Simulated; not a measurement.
`C[SiH](S)CF` + H₂ → `C[SiH2]CF` + H₂S at 600 K and 1 bar (hydrogenolysis of the Si–S bond).

Calculated with an electronic-structure code (gas phase, PBE0-D4/def2-TZVP geometries, no zero-point term in ΔE). CCSD(T)/CBS is the MP2 limit (def2-TZVPP, def2-QZVPP) plus CCSD(T) − MP2 in def2-TZVPP, frozen cores. This one scheme is used for every species. One conformer a species, not always the lowest.

```json
{"species": "`C[SiH](S)CF`", "CCSD(T)/CBS energy (Eh)": "-866.99875", "H − E (kJ/mol)": "294.1", "S (J/(mol·K))": "475.4"}
{"species": "H₂", "CCSD(T)/CBS energy (Eh)": "-1.17544", "H − E (kJ/mol)": "43.9", "S (J/(mol·K))": "150.8"}
{"species": "`C[SiH2]CF`", "CCSD(T)/CBS energy (Eh)": "-469.18360", "H − E (kJ/mol)": "276.7", "S (J/(mol·K))": "413.5"}
{"species": "H₂S", "CCSD(T)/CBS energy (Eh)": "-398.97279", "H − E (kJ/mol)": "60.8", "S (J/(mol·K))": "230.9"}
```

H − E and S are ideal-gas, rigid-rotor, harmonic terms from PBE0-D4/def2-TZVP, for one conformer and one mirror image of each species. For small species the MP2-based limit differs from directly extrapolated CCSD(T) by up to some mEh (0.8 for H₂); such offsets cancel only in part. 1 Eh = 2625.50 kJ/mol, R = 8.31446 J/(mol·K).

Q: By hand: ΔE, ΔH, ΔS and ΔG.

A: ΔE = (-469.18360) + (-398.97279) − (-866.99875) − (-1.17544) = 0.01780 Eh = 46.7 kJ/mol. Δ(H − E) = 276.7 + 60.8 − 294.1 − 43.9 = -0.5, so ΔH = 46.2 kJ/mol. ΔS = 413.5 + 230.9 − 475.4 − 150.8 = 18.2 J/(mol·K). ΔG = 46.2 − 600 × (18.2)/1000 = 35.3 kJ/mol.

Q: By hand: the equilibrium constant, and the temperature at which ΔG would vanish if ΔH and ΔS stayed fixed.

A: log₁₀ K = −ΔG/(RT ln 10) = -3.1. ΔG = 0 at ΔH/ΔS = 2538 K, far beyond where these terms or the molecules hold.

ΔH outweighs TΔS. A doubt of 5 kJ/mol in ΔE shifts log₁₀ K by 0.4 here. Other conformers and mirror images would add mixing entropy, several J/(mol·K) or more a flexible species. These are equilibria of isolated gas molecules and say nothing of rates. Largest T1 diagnostic: 0.011 (customary marks: 0.02 for closed shells, 0.045 for open ones).

Wall times of runs on species here (2 to 12 atoms): PBE0-D4/def2-TZVPP single point (4 runs), 0.05 to 3.8 s each on 2 to 4 threads; CCSD(T)/def2-QZVPP single point (2 runs), 0.15 to 8 s each on 2 threads; PBE0-D4/def2-TZVP relaxation (4 runs), 0.15 to 37 s each on 2 to 4 threads; MP2/def2-QZVPP single point (2 runs), 35 to 37 s each on 2 to 4 threads; PBE0-D4/def2-TZVP vibrational analysis (4 runs), 0.15 s to 3.5 min each on 2 to 4 threads; CCSD(T)/def2-TZVPP single point (4 runs), 0.1 s to 8.8 min each on 2 to 4 threads. They ran on Arm Neoverse V1 or Arm Neoverse V2 (where recorded). Some hosts were shared with other jobs. The program was a development build.
